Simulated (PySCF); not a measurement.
In(H)2(Me)(SH2) (CH₇InS), SMILES S.[CH3][InH2] (of its parts, which are bonded in the computed structure), neutral, multiplicity 1.

Geometry: PBE-D3(BJ)/def2-SVP. The def2 effective core potentials stand for the cores of In; spin–orbit coupling is left out.

The numbers are results of PySCF with B3LYP/def2-TZVP, not measurements.

Isolated molecule, no solvent.

Computed frontier levels, gap, dipole moment and polarisability:
- highest occupied level: -6.91 eV
- lowest empty level: -0.78 eV
- orbital gap: 6.13 eV
- dipole moment: 2.83 D
- quadrupole, principal values (traceless, Buckingham form, about the centre of nuclear charge): -6.02, -2.35, 8.37 D·Å
- mean static polarisability: 77.2 bohr³ (11.43 Å³)
- polarisability, principal values: 70.9, 78.5, 82.0 bohr³
